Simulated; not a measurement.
Values are calculated unless marked as measured or tabulated.
The barium ion Ba4+, configuration [Kr] 4d10 5s2 5p4. Code: a radial shooting solver on a logarithmic mesh with Libxc functionals. Model: Dirac Kohn-Sham, PBE, spin-unpolarised, spherical densities, finite nucleus; open shells are shared between the two j in proportion to 2j + 1; Fermi nuclear charge, rms radius 4.8378 fm.

Normalised radial functions P(r) = r R(r) (large component), r in bohr:

```
   r/bohr * 4d5/2 (the largest magnitude, 1.24, reaches the edge; | marks zero)
 0.003613                             *
 0.004743                             *
 0.006275                             *
 0.008303                             *
  0.01099                             *
  0.01442                             *
  0.01908                             *
  0.02525                             |*
  0.03314                             |*
  0.04384                             | *
  0.05801                             |   *
  0.07676                             |      *
   0.1007                             |         *
   0.1333                             |             *
   0.1764                             |              *
   0.2334                             |           *
   0.3063                             |  *
   0.4053                  *          |
   0.5363      *                      |
   0.7096  *                          |
   0.9314      *                      |
    1.232               *             |
     1.63                       *     |
     2.14                           * |
    2.832                             *
    3.747                             *
    4.957                             *
```

4d5/2: eigenvalue -128.05 eV, 1 radial node at r = 0.326 bohr, <r> = 0.801 bohr, 90 % of the charge inside 1.21 bohr.

Timing: the run behind this took 0.16 s of wall time on one thread (processor not recorded).
